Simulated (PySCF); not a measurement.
**²⁹Si chemical shifts**

PySCF 2.14.0 with density-fitted response routines calculation with GFN2-xTB structure and σ from GIAO-PBE0/pcSseg-1; isolated molecule, no relativistic terms, equivalent nuclei averaged, a single conformation.

Shieldings were converted by a linear fit to measured shifts: ²⁹Si (scatter 8.9 ppm rms, 25.8 ppm with the 6 outliers that the fit left out vs TMS, solution or neat liquid). A few per cent of atoms miss by over 2 rms, more outside the fitted compound classes.

(1) Give the ²⁹Si shifts of `CC[C@@](C)(CO)[SiH2]O[SiH3]`, `CC[SiH2]/C(F)=C\[SiH2]O[SiH3]`, `CC[C@](CO)(O[SiH3])[SiH2]C`, `C=CC(=C)[SiH2]P`, `CC#C[C@@H]1[SiH2]C=C[C@@H]1F`, `FC[C@@H](Cl)[C@H](Cl)[C@@H]1C[SiH2]1`, `CCO[Si]1(C=O)NCCN1`.

(2) Order these by ²⁹Si shift, lowest first.
A. CC#CC1=C(F)CC[SiH2]1
B. C#C[C@@H]1[SiH2]/C(=C/C)[C@H]1F
C. C#C[Si@H]1[C@H](C(=C)C)[C@@H]1F
D. CC(=O)CO[SiH]1NCCN1

## Answers

(1) 
```csv
compound,environment,δ (ppm)
[CH3:1][CH2:2][C@@:3]([CH3:4])([CH2:5][OH:6])[SiH2:7][O:8][SiH3:9],"Si7: silicon bonded to C, O, 2 H",-11.2
[CH3:1][CH2:2][C@@:3]([CH3:4])([CH2:5][OH:6])[SiH2:7][O:8][SiH3:9],"Si9: silicon bonded to O, 3 H",-38.3
[CH3:1][CH2:2][SiH2:3]/[C:4]([F:5])=[CH:6]\[SiH2:7][O:8][SiH3:9],"Si7: silicon bonded to C, O, 2 H",-36.1
[CH3:1][CH2:2][SiH2:3]/[C:4]([F:5])=[CH:6]\[SiH2:7][O:8][SiH3:9],"Si9: silicon bonded to O, 3 H",-43.2
[CH3:1][CH2:2][SiH2:3]/[C:4]([F:5])=[CH:6]\[SiH2:7][O:8][SiH3:9],"Si3: silicon bonded to 2 C, 2 H",-45.3
[CH3:1][CH2:2][C@:3]([CH2:4][OH:5])([O:6][SiH3:7])[SiH2:8][CH3:9],"Si7: silicon bonded to O, 3 H",-48.7
[CH3:1][CH2:2][C@:3]([CH2:4][OH:5])([O:6][SiH3:7])[SiH2:8][CH3:9],"Si8: silicon bonded to 2 C, 2 H",-48.7
C=CC(=C)[SiH2]P,"silicon bonded to C, P, 2 H",-53.5
CC#C[C@@H]1[SiH2]C=C[C@@H]1F,"silicon bonded to 2 C, 2 H, in a 5-membered ring",-29.4
FC[C@@H](Cl)[C@H](Cl)[C@@H]1C[SiH2]1,"silicon bonded to 2 C, 2 H, in a 3-membered ring",-124.2
CCO[Si]1(C=O)NCCN1,"silicon bonded to C, 2 N, O, in a 5-membered ring",-53.2
```

(2) C (-118.2 ppm, silicon bonded to 3 C, H, in a 3-membered ring), B (-47.3 ppm, silicon bonded to 2 C, 2 H, in a 4-membered ring), D (-38.4 ppm, silicon bonded to 2 N, O, H, in a 5-membered ring), A (-28.1 ppm, silicon bonded to 2 C, 2 H, in a 5-membered ring).

Time and hardware: 11 timed runs behind this (PBE0/pcSseg-1 NMR shielding; inputs of 15 to 25 atoms) needed 41 s to 2 min of wall time each (median 72 s), on one thread of various Arm Neoverse processors. The hosts were shared with other jobs, which can slow a run.
